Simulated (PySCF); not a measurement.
Species: CH₃CuN₂S (singlet state).
Bonds: Cu1–N2, Cu1–N6, N6–C7, C7–S8. Hydrogens: H3, H4, H5 on N2.

The closed-shell ground state was solved at several levels (PySCF, density fitting, gas phase, non-relativistic). Isolated species at its PBE0-D3(BJ)/def2-SVP geometry, gas phase.

```csv
level,basis functions,total energy (Eh),HOMO (eV),LUMO (eV),gap (eV),dipole (D)
PBE0/pcSseg-1 (pcSseg-2 on Cu),163,-2187.6511,-5.59,-0.86,4.73,12.68
PBE/pcSseg-1 (pcSseg-2 on Cu),163,-2187.6390,-4.49,-1.76,2.73,12.27
PBE0/def2-SVPD,145,-2187.1923,-5.71,-1.33,4.38,12.54
```

(1) Estimate the row for B3LYP/pcSseg-1 (pcSseg-2 on Cu), a basis of 163 functions; the other rows only guide the guess.

(2) Over all these levels, which gives the widest orbital gap and which the narrowest?

(3) In the pcSseg-1 (pcSseg-2 on Cu) basis, how does the gap go with the fixed share of exact exchange?

(4) How far do the dipole and the HOMO energy spread over the levels?

## Answers

(1) Total energy -2188.2876 Eh, HOMO -5.34 eV, LUMO -1.23 eV, gap 4.11 eV, dipole 12.51 D.

(2) PBE0/pcSseg-1 (pcSseg-2 on Cu) (global hybrid, 25 % exact exchange) has the widest, 4.73 eV, and PBE/pcSseg-1 (pcSseg-2 on Cu) (GGA) the narrowest, 2.73 eV. The two share the basis. From the narrowest to the widest the HOMO moves by -1.10 eV and the LUMO by +0.90 eV.

(3) PBE (0 %) 2.73 eV; B3LYP (20 %) 4.11 eV; PBE0 (25 %) 4.73 eV. Each rise in the share widens the gap here.

(4) The dipole runs from 12.27 to 12.68 D (mean 12.50 D) and the HOMO from -5.71 to -4.49 eV.

Wall time of the runs with 8 atoms in the input: B3LYP/pcSseg-1 Cu:pcSseg-2 NMR shielding, 23 s; TDDFT PBE0/def2-SVPD, 35 s; PBE/pcSseg-1 Cu:pcSseg-2 NMR shielding, 36 s; PBE0/pcSseg-1 Cu:pcSseg-2 NMR shielding, 36 s. They ran on one thread of Arm Neoverse N1. The times give a sense of scale, and aren't a controlled comparison. The hosts were shared with other jobs.
